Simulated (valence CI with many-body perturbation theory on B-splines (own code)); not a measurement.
**Lr⁵⁴⁺: E2, M1 decay**

Level of theory: relativistic CI+MBPT: three valence electrons over a frozen Dirac-Fock core [Kr] 4d10, radial functions for each j: 7 s, 7 p, 7 d, 7 f, 4 g, 2 h, with the one-electron correlation potential Σ1 (screened to all orders), the two-electron term Σ2, the three-electron term Σ3, Breit, model QED; selected single and double excitations, second order for the rest, scaled by the run's own slope (own B-spline code, finite nucleus).

The last digits are not significant, and no measured levels were compared; by estimate large intervals hold to a few tenths of a per cent, small ones and those within an open d or f shell to about a per cent. The list stops below the first excitations out of the core.

Lines 1 to 50 of 120 in falling wavelength, among levels below 2352200 cm⁻¹, chosen from the decays that carry over 1 % of a level's rate. Wavelengths and rates use the calculated energies. Electric multipoles are in the length gauge, E1 and E2 with the static RPA response of the core. S is in atomic units (e²a₀⁴ for E2 and M2, e²a₀⁶ for E3), for M1 in squared Bohr magnetons. Weak lines are less certain than strong ones. Lines between different terms over intervals too small for the method are left out, as are lines whose strength nearly cancels. The highest levels of a list are the least certain.

Levels are named by their leading jj configuration (3d3/2^4 stands for four electrons in 3d with j = 3/2), which in mixed levels can hold well under half, so a name can repeat and another be missing. Letters in brackets count levels of one name in rising energy.

| λ vac (nm) | Upper | Lower | Type | A (s⁻¹) | S (a.u.) |
| --- | --- | --- | --- | --- | --- |
| 375.6 | (4f5/2^2 4f7/2) J=9/2 [b] | (4f5/2^2 4f7/2) J=11/2 [b] | M1 | 1.24e+02 | 2.43e+00 |
| 304.4 | (4f5/2^2 4f7/2) J=15/2 | (4f5/2^2 4f7/2) J=13/2 | M1 | 2.68e+02 | 4.49e+00 |
| 216.4 | (4f5/2^3) J=5/2 | (4f5/2^3) J=3/2 | M1 | 4.56e+01 | 1.03e-01 |
| 200.0 | (4f5/2^2 4f7/2) J=9/2 [b] | (4f5/2^2 4f7/2) J=7/2 [b] | M1 | 1.41e+03 | 4.19e+00 |
| 181.7 | (4f5/2^2 4f7/2) J=3/2 [b] | (4f5/2^2 4f7/2) J=3/2 [a] | M1 | 1.31e+03 | 1.17e+00 |
| 163.0 | (4f5/2^2 4f7/2) J=11/2 [b] | (4f5/2^2 4f7/2) J=13/2 | M1 | 3.54e+02 | 6.82e-01 |
| 160.5 | (4f5/2^2 4f7/2) J=13/2 | (4f5/2^2 4f7/2) J=11/2 [a] | M1 | 3.22e+03 | 6.92e+00 |
| 148.4 | (4f5/2 4f7/2^2) J=7/2 [c] | (4f5/2 4f7/2^2) J=5/2 [b] | M1 | 2.08e+03 | 2.01e+00 |
| 146.5 | (4f5/2 4f7/2^2) J=17/2 | (4f5/2 4f7/2^2) J=15/2 | M1 | 1.63e+03 | 3.42e+00 |
| 114.7 | (4f5/2^2 4f7/2) J=11/2 [b] | (4f5/2^2 4f7/2) J=9/2 [a] | M1 | 9.62e+02 | 6.45e-01 |
| 94.31 | (4f5/2^2 4f7/2) J=7/2 [c] | (4f5/2^2 4f7/2) J=9/2 [b] | M1 | 1.75e+03 | 4.34e-01 |
| 94.24 | (4f5/2 4f7/2^2) J=13/2 [b] | (4f5/2 4f7/2^2) J=13/2 [a] | M1 | 1.49e+03 | 6.46e-01 |
| 87.85 | (4f5/2^2 4f7/2) J=9/2 [b] | (4f5/2^2 4f7/2) J=9/2 [a] | M1 | 1.76e+03 | 4.42e-01 |
| 85.35 | (4f5/2^3) J=5/2 | (4f5/2^3) J=9/2 | E2 | 2.93e+00 | 7.10e-03 |
| 80.87 | (4f5/2^2 4f7/2) J=11/2 [b] | (4f5/2^2 4f7/2) J=11/2 [a] | M1 | 9.44e+02 | 2.22e-01 |
| 79.60 | (4f5/2 4f7/2^2) J=9/2 [c] | (4f5/2 4f7/2^2) J=7/2 [a] | M1 | 2.37e+03 | 4.44e-01 |
| 73.86 | (4f5/2 4f7/2^2) J=7/2 [b] | (4f5/2^2 4f7/2) J=7/2 [c] | M1 | 2.85e+04 | 3.41e+00 |
| 73.68 | (4f5/2^2 4f7/2) J=7/2 [c] | (4f5/2^2 4f7/2) J=5/2 [b] | M1 | 1.35e+04 | 1.60e+00 |
| 71.82 | (4f5/2 4f7/2^2) J=9/2 [c] | (4f5/2 4f7/2^2) J=9/2 [a] | M1 | 1.76e+03 | 2.42e-01 |
| 71.26 | (4f7/2^3) J=15/2 | (4f5/2 4f7/2^2) J=17/2 | M1 | 4.35e+03 | 9.33e-01 |
| 68.77 | (4f5/2 4f7/2^2) J=5/2 [c] | (4f5/2 4f7/2^2) J=5/2 [b] | M1 | 9.37e+03 | 6.78e-01 |
| 66.68 | (4f5/2 4f7/2^2) J=7/2 [c] | (4f5/2 4f7/2^2) J=7/2 [a] | M1 | 7.26e+03 | 6.39e-01 |
| 66.54 | (4f5/2^2 4f7/2) J=9/2 [b] | (4f5/2^2 4f7/2) J=11/2 [a] | M1 | 3.22e+02 | 3.51e-02 |
| 64.12 | (4f5/2^2 4f7/2) J=5/2 [a] | (4f5/2^3) J=5/2 | M1 | 1.23e+04 | 7.20e-01 |
| 63.35 | (4f5/2 4f7/2^2) J=9/2 [c] | (4f5/2^2 4f7/2) J=7/2 [c] | M1 | 8.22e+03 | 7.75e-01 |
| 63.22 | (4f5/2 4f7/2^2) J=5/2 [c] | (4f5/2 4f7/2^2) J=3/2 [b] | M1 | 2.59e+04 | 1.45e+00 |
| 63.04 | (4f5/2^2 4f7/2) J=3/2 [a] | (4f5/2^3) J=5/2 | M1 | 7.65e+03 | 2.84e-01 |
| 62.72 | (4f5/2^2 4f7/2) J=7/2 [a] | (4f5/2^3) J=5/2 | M1 | 3.35e+03 | 2.45e-01 |
| 61.60 | (4f5/2 4f7/2^2) J=11/2 [a] | (4f5/2^2 4f7/2) J=11/2 [b] | M1 | 9.55e+03 | 9.93e-01 |
| 58.42 | (4f5/2 4f7/2^2) J=9/2 [b] | (4f5/2^2 4f7/2) J=9/2 [b] | M1 | 4.92e+04 | 3.64e+00 |
| 56.95 | (4f5/2 4f7/2^2) J=13/2 [a] | (4f5/2^2 4f7/2) J=13/2 | M1 | 3.65e+04 | 3.50e+00 |
| 56.71 | (4f5/2 4f7/2^2) J=3/2 [a] | (4f5/2^2 4f7/2) J=3/2 [b] | M1 | 5.60e+03 | 1.52e-01 |
| 56.37 | (4f5/2 4f7/2^2) J=3/2 [a] | (4f5/2^2 4f7/2) J=5/2 [b] | M1 | 1.82e+04 | 4.82e-01 |
| 54.89 | (4f5/2 4f7/2^2) J=7/2 [c] | (4f5/2^2 4f7/2) J=7/2 [c] | M1 | 2.91e+04 | 1.43e+00 |
| 53.12 | (4f5/2 4f7/2^2) J=11/2 [b] | (4f5/2^2 4f7/2) J=9/2 [b] | M1 | 3.59e+04 | 2.39e+00 |
| 53.12 | (4f5/2 4f7/2^2) J=7/2 [a] | (4f5/2^2 4f7/2) J=7/2 [b] | M1 | 2.46e+04 | 1.09e+00 |
| 52.95 | (4f5/2 4f7/2^2) J=15/2 | (4f5/2^2 4f7/2) J=15/2 | M1 | 8.65e+04 | 7.62e+00 |
| 52.94 | (4f5/2^2 4f7/2) J=7/2 [c] | (4f5/2^2 4f7/2) J=7/2 [a] | M1 | 3.40e+03 | 1.49e-01 |
| 52.00 | (4f5/2^2 4f7/2) J=7/2 [b] | (4f5/2^3) J=5/2 | M1 | 1.72e+05 | 7.16e+00 |
| 51.98 | (4f5/2^2 4f7/2) J=7/2 [c] | (4f5/2^2 4f7/2) J=5/2 [a] | M1 | 2.03e+04 | 8.47e-01 |
| 50.54 | (4f5/2 4f7/2^2) J=5/2 [a] | (4f5/2^2 4f7/2) J=3/2 [b] | M1 | 2.03e+04 | 5.82e-01 |
| 49.47 | (4f5/2^2 4f7/2) J=5/2 [a] | (4f5/2^3) J=3/2 | M1 | 1.33e+05 | 3.57e+00 |
| 49.08 | (4f7/2^3) J=9/2 | (4f5/2 4f7/2^2) J=9/2 [b] | M1 | 2.46e+04 | 1.08e+00 |
| 48.82 | (4f5/2^2 4f7/2) J=3/2 [a] | (4f5/2^3) J=3/2 | M1 | 1.28e+05 | 2.21e+00 |
| 48.19 | (4f5/2 4f7/2^2) J=9/2 [a] | (4f5/2^2 4f7/2) J=7/2 [a] | M1 | 7.79e+04 | 3.23e+00 |
| 47.94 | (4f7/2^3) J=15/2 | (4f5/2 4f7/2^2) J=15/2 | M1 | 1.14e+05 | 7.42e+00 |
| 47.80 | (4f5/2^2 4f7/2) J=11/2 [a] | (4f5/2^3) J=9/2 | M1 | 2.65e+05 | 1.29e+01 |
| 47.03 | (4f5/2^2 4f7/2) J=5/2 [b] | (4f5/2^3) J=5/2 | M1 | 9.94e+04 | 2.30e+00 |
| 46.80 | (4f5/2^2 4f7/2) J=3/2 [b] | (4f5/2^3) J=5/2 | M1 | 5.67e+04 | 8.61e-01 |
| 46.54 | (4f5/2 4f7/2^2) J=11/2 [b] | (4f5/2^2 4f7/2) J=11/2 [b] | M1 | 1.09e+05 | 4.89e+00 |

Cost: the calculation behind this took 44 s (wall time) on one thread of Intel Xeon at 2.3 GHz. The host was shared with other jobs.
